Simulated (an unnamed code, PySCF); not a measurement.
CH6ClFOSi2, SMILES C[Si@@](O)(Cl)[SiH2]F.

Geometry optimised at B3LYP-D3(BJ)/def2-SVP. The structure was generated by enumeration; whether it is a known compound was not checked. The values are those of a single conformer.

Vertical ionisation energy (IE) and electron affinity (EA) in eV. Rows of orbital energies are one-electron estimates. Where ΔSCF, EOM or ADC give a negative EA the extra electron is unbound and the value depends on the basis.

```
level                                                                   IE     EA
-------------------------------------------------------------------  -----  -----
−ε(HOMO), −ε(LUMO), HF/def2-TZVP (PySCF)                                 …      …
−ε(HOMO), −ε(LUMO), PBE/def2-TZVP (PySCF)                             6.79   1.68
ΔSCF, PBE0/def2-SVPD (unnamed code), final states of multiplicity 2 and 2  10.00  -0.64
ΔSCF, PBE/def2-SVPD (unnamed code), final states of multiplicity 2 and 2    9.57  -0.45
```

### Question
What belongs in the gaps? (Estimate from the structure and the level; the computed values follow.)

### Answer

- −ε(HOMO), −ε(LUMO), HF/def2-TZVP (PySCF), IE: 11.00
- −ε(HOMO), −ε(LUMO), HF/def2-TZVP (PySCF), EA: -2.43

### Question
What vertical singlet–triplet gap does ΔSCF give with PBE0/def2-SVPD (unnamed code) and with PBE/def2-SVPD (unnamed code)? (The exact figures need the calculation; the answer reports its results.)

### Answer
5.30 and 4.90 eV (triplet above singlet where positive).
